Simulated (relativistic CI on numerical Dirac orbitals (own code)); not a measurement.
Mt XLIX: computed level list

Computed by Dirac-Coulomb-Breit CI, separate exchange-only KLI orbitals for each configuration, a model potential for QED, unscaled Slater integrals (own radial code, finite nucleus).

Configuration list (outside the closed core [Kr]): 4d10 4f14 5s, 4d10 4f14 5p, 4d10 4f14 5d, 4d10 4f13 5s2, 4d10 4f14 5f, 4d10 4f12 5s 5p2, 4d10 4f14 5g, 4d10 4f13 5s 5p, 4d10 4f13 5p2, 4d10 4f12 5s2 5p, 4d10 4f12 5s 5d2, 4d10 4f13 5p 5d, 4d9 4f14 5s2, 4d10 4f14 6s, 4d10 4f13 5s 5d, 4d10 4f12 5s2 5d. Levels of other configurations are missing.

The lowest level is 4d10 4f14 5s 2S_1/2, with 100 % of that term; Hund's rules for 4d10 4f14 5s give 2S with J = 1/2, in agreement.

```
No.    Configuration  Term     J   E (eV)    %     Next component (%)  Lifetime (s)
  1     4d10 4f14 5s    2S   1/2    0.000  100                                     
  2     4d10 4f14 5p   2P°   1/2  107.131  100                             1.18e-11
  3     4d10 4f14 5p   2P°   3/2  339.374  100                             3.69e-13
  4    4d10 4f13 5s2   2F°   7/2  364.140  100                                     
  5    4d10 4f13 5s2   2F°   5/2  396.325  100                                     
  6  4d10 4f13 5s 5p    4D   7/2  459.285   32                  27 4F      2.14e-09
  7  4d10 4f13 5s 5p    2G   9/2  466.863   41                  33 4G      2.58e-11
  8  4d10 4f13 5s 5p    2G   7/2  466.954   33                  27 2F      2.76e-11
  9  4d10 4f13 5s 5p    2D   5/2  467.329   39                  26 2F      2.62e-11
 10  4d10 4f13 5s 5p    4G   5/2  491.729   56                  16 2F      9.42e-10
 11     4d10 4f14 5d    2D   3/2  498.792   49  24 4d10 4f13 5s 5p 4F      4.67e-13
 12  4d10 4f13 5s 5p    2G   7/2  499.299   42                  31 4G      2.55e-11
 13  4d10 4f13 5s 5p    2D   5/2  499.773   29                  27 2F      2.73e-11
 14     4d10 4f14 5d    2D   3/2  501.807   51  22 4d10 4f13 5s 5p 4F      4.43e-13
 15     4d10 4f14 5d    2D   5/2  540.851  100                             1.14e-12
 16    4d10 4f13 5p2   2F°   7/2  579.692   38                 18 4F°      4.89e-12
 17    4d10 4f13 5p2   2F°   5/2  612.576   42                 29 4G°      4.85e-12
 18  4d10 4f13 5s 5p    4G  11/2  693.213  100                             1.25e-08
 19  4d10 4f13 5s 5p    2D   3/2  695.273   74                  23 4D      8.86e-10
 20  4d10 4f13 5s 5p    4D   5/2  695.949   39                  30 2F      2.53e-11
 21  4d10 4f13 5s 5p    2F   7/2  697.023   34                  29 4D      2.35e-11
 22  4d10 4f13 5s 5p    4F   9/2  697.183   55                  27 2G      3.55e-11
 23  4d10 4f13 5s 5p    2D   5/2  707.559   68                  20 2F      3.01e-13
 24  4d10 4f13 5s 5p    2G   9/2  708.602   71                  15 4F      2.64e-13
 25  4d10 4f13 5s 5p    2F   7/2  711.251   68                  16 2G      2.59e-13
 26  4d10 4f13 5s 5p    4D   1/2  723.778  100                             1.12e-08
 27  4d10 4f13 5s 5p    4D   3/2  726.074   63                  24 4F      1.86e-11
 28  4d10 4f13 5s 5p    2G   9/2  727.338   60                  36 4G      8.86e-11
 29  4d10 4f13 5s 5p    4F   5/2  728.812   48                  21 4D      1.25e-10
 30  4d10 4f13 5s 5p    4F   7/2  729.409   32                  29 4G      1.60e-11
```

Energies count from the lowest computed level; ° marks odd parity; lifetimes are radiative, by E1, M1, E2, M2 decay to levels of this space only; some are left blank where a channel outside the calculation adds to the decay or the decay crosses a small, uncertain gap.

The mean weight of the leading LS term, summed over parents, in these 30 levels is 62 %, and that of the leading jj configuration (from the same eigenvectors) 96 %, so jj coupling describes them better and the LS labels are nominal.

At this charge energies of transitions that change n are usually good to better than 1 %, and those within a shell (Δn = 0) to a few per cent.

LS names give the leading component of a level, which can be under half, so a name can repeat, a term be missing and a line seem to break the LS rules.

Run time: the run behind this took 1.2 s of wall time on one thread (processor not recorded).
